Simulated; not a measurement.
Input (RI-MP2/def2-QZVPPD):
A basis named .json is the Basis Set Exchange file of that set.

Input:
```yaml
crystal:
  periodic: [false, false, false]
  atoms:
    - {symbol: Cd, position_ang: [-0.00000000, -0.00000000, -0.31889748]}
    - {symbol: F, position_ang: [0.00000000, 0.00000000, 1.70078657]}
basis:
  gaussian:
    orbitals: def2-QZVPPD.json
    fitting: {mean_field: def2-universal-jkfit, correlation: def2-QZVPPD-RIFIT.json}
total_charge: -1
magnetization: {spin_polarized: false}
correlation: {method: mp2, electrons: outside_noble_gas}
```

End of the output:

```
integrals: 0.08 GiB planned
332 factors; integrals over basis functions are off by at most 1.4e0 eV
409 factors; integrals over basis functions are off by at most 7.1e-1 eV
mean field: 0.29 GiB planned
mean field evaluation 1: about -7247.0890 eV, gradient 3.5e1 eV
mean field evaluation 2: about -7247.9215 eV, gradient 2.9e1 eV
mean field evaluation 4: about -7248.9193 eV, gradient 5.6e-1 eV
mean field evaluation 8: about -7248.9214 eV, gradient 2.9e-6 eV
mean field -7248.92135258 eV, -266.3929462118 hartree, gradient 2.9e-6 eV, S^2 0.000000; 0 other end points of the search recorded, 0 dependent functions left out
5 core orbitals not correlated
reference -7248.92135258 eV, -266.3929462118 hartree; 10, 10 occupied and 139, 139 virtual orbitals, 409 factors
second order -21.38537509 eV of doubles, -0.00000000 eV of singles
Total energy: -7270.30672767 eV, -267.1788442509 hartree
```

This state (charge -1, singlet) is run at the relaxed geometry of the species with charge 0 and multiplicity 2.
